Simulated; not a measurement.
Reaction (formal exchange of groups at the Si–N bond): `N[SiH]1C=N1` + SiH₄ → `[SiH3][SiH]1C=N1` + NH₃

Program: an electronic-structure code. Geometries: PBE0-D4/def2-TZVP. ΔE: electronic, gas phase. CCSD(T)/CBS adds triple-zeta CCSD(T) − MP2 to the extrapolated MP2 energy (def2 sets, frozen cores). This one scheme is used for every species. Functionals use def2-TZVPP. B3LYP here is the variant with VWN-RPA as its local correlation; programs differ in this. Each species was taken in one conformer, which may not be the lowest.

| level | ΔE (kJ/mol) | difference from CCSD(T)/CBS |
| --- | --- | --- |
| LDA (SPW92) | 41.9 | -11.4 |
| PBE-D4 | 31.9 | -21.4 |
| revPBE-D4 | 32.9 | -20.4 |
| BLYP-D4 | 45.8 | -7.5 |
| B97M-V | 48.2 | -5.1 |
| PBE0-D4 | 42.0 | -11.3 |
| r2SCANh-D4 | 49.9 | -3.4 |
| r2SCAN0-D4 | 53.8 | 0.5 |
| BHLYP-D4 | 65.1 | 11.8 |
| CAM-B3LYP-D4 | 64.1 | 10.8 |
| ωB97X-V | 58.2 | 4.9 |
| ωB97M-V | 61.7 | 8.4 |
| B2PLYP | 57.9 | 4.6 |
| PBE-QIDH | 54.1 | 0.8 |
| PBE | 33.2 | -20.1 |
| revPBE | 30.6 | -22.7 |
| BLYP | 47.4 | -5.9 |
| r2SCAN | 47.9 | -5.4 |
| PBE0 | 43.5 | -9.8 |
| B3LYP | 55.5 | 2.2 |
| r2SCANh | 50.5 | -2.8 |
| r2SCAN0 | 54.4 | 1.1 |
| BHLYP | 68.8 | 15.5 |
| LC-ωPBE | 57.9 | 4.6 |
| RPA@PBE/def2-TZVPP | 51.4 | -1.9 |
| HF/def2-SVP | 77.7 | 24.4 |
| MP2/def2-SVP | 55.1 | 1.8 |
| CCSD/def2-SVP | 53.0 | -0.3 |
| CCSD(T)/def2-SVP | 48.3 | -5.0 |
| HF/def2-TZVPP | 83.9 | 30.6 |
| MP2/def2-TZVPP | 59.5 | 6.2 |
| SCS-MP2/def2-TZVPP | 63.3 | 10.0 |
| CCSD/def2-TZVPP | 58.7 | 5.4 |
| CCSD(T)/def2-TZVPP | 53.0 | -0.3 |
| HF/def2-QZVPP | 85.1 | 31.8 |
| MP2/def2-QZVPP | 60.0 | 6.7 |
| SCS-MP2/def2-QZVPP | 63.9 | 10.6 |
| HF/CBS(def2) | 85.3 | 32.0 |
| MP2/CBS(def2) | 59.7 | 6.4 |
| CCSD/CBS(def2) | 59.0 | 5.7 |
| CCSD(T)/CBS | 53.3 | 0 |

Problem. What do rigid-rotor, harmonic-oscillator terms from PBE0-D4/def2-TZVP frequencies (298.15 K, 1 bar) make of the CCSD(T)/CBS value? (Estimate.)

Solution. The program gave: ΔZPE = +5.5 kJ/mol, ΔH = +60.6 kJ/mol, ΔS = 16 J/(mol·K), ΔG = +55.8 kJ/mol.

Largest T1 diagnostic among the species: 0.017.

In def2-TZVPP, CCSD(T) changes the Hartree–Fock value by −30.9 kJ/mol (the triples alone add −5.7 kJ/mol) and MP2 changes it by −24.4 kJ/mol. From BLYP to BHLYP (50 % exact exchange), in def2-TZVPP and without D4, ΔE moves by +21.4 kJ/mol.

CCSD(T)/CBS has its own doubt, a few kJ/mol and more with outer-core shells, so smaller differences from it don't rank the levels.

Wall times of runs on species here (4 to 9 atoms): BLYP-D4/def2-TZVPP single point (4 runs), 0.46 to 2.5 s each; PBE-D4/def2-TZVPP single point (4 runs), 0.6 to 3.1 s each; B3LYP-D4/def2-TZVPP single point (4 runs), 0.65 to 5.5 s each; B97M-V/def2-TZVPP single point (4 runs), 1.2 to 12 s each; CCSD(T)/def2-QZVPP single point (2 runs), 10 to 12 s each; PBE0-D4/def2-TZVP vibrational analysis (4 runs), 7.5 s to 2.5 min each. They ran on 2 threads of AMD EPYC 7R13 or Arm Neoverse V1 (where recorded). Some hosts were shared, so the times are rough. The program was a development build.
